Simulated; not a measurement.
Reactions of `[OH][GaH2]`.

Calculated with an electronic-structure code (gas phase, PBE0-D4/def2-TZVP geometries, no zero-point term in ΔE). CCSD(T)/CBS adds triple-zeta CCSD(T) − MP2 to the extrapolated MP2 energy (def2 sets, frozen cores). This one scheme is used for every species. Elements past krypton have def2 core potentials. For Ga, Ge, In, Sb, Te outer-core shells are correlated without core-valence functions, which leaves a few kJ/mol of doubt a bond. Scalar relativity is left out up to krypton. One conformer a species, not always the lowest.

Problem. Order these by ΔE at CCSD(T)/CBS, lowest first. (Estimate.)
A. `[OH][GaH2]` + `FC1[SiH2][Te]1` → `[OH][GaH][F]` + `C1[SiH2][Te]1`
B. `[OH][GaH2]` + `CCNC=S` → `CC[NH][GaH2]` + `OC=S`
C. `[OH][GaH2]` + `C[C](F)(Cl)[GeH3]` → `[OH][GaH][GeH3]` + `CC(F)Cl`
D. `[OH][GaH2]` + `C[CH2][Ga]([Cl])[O]C(C)C` → `CC(C)[O][GaH][OH]` + `C[CH2][GaH][Cl]`
E. `[OH][GaH2]` + CH₃SH → `C[S][GaH2]` + H₂O
F. `[OH][GaH2]` + `[OH][SbH2]` → `[GaH2][O][SbH2]` + H₂O
G. `[OH][GaH2]` + `C[NH][InH2]` → `[OH][GaH][NH][InH2]` + CH₄
H. `[OH][GaH2]` + `C=N` → `C=[N][GaH2]` + H₂O

Solution. A (-205.2 kJ/mol), G (-155.0 kJ/mol), C (-70.6 kJ/mol), E (-34.2 kJ/mol), F (-13.4 kJ/mol), D (+5.2 kJ/mol), H (+37.8 kJ/mol), B (+75.9 kJ/mol).

Largest T1 diagnostic: 0.018, for `OC=S`.

Wall times of runs on species here: PBE0-D4/def2-TZVP vibrational analysis (18 runs), 0.8 s to 5.7 min each. They ran on 2 to 4 threads of various Arm Neoverse and Intel Xeon processors (where recorded). Some shared hosts; development build.
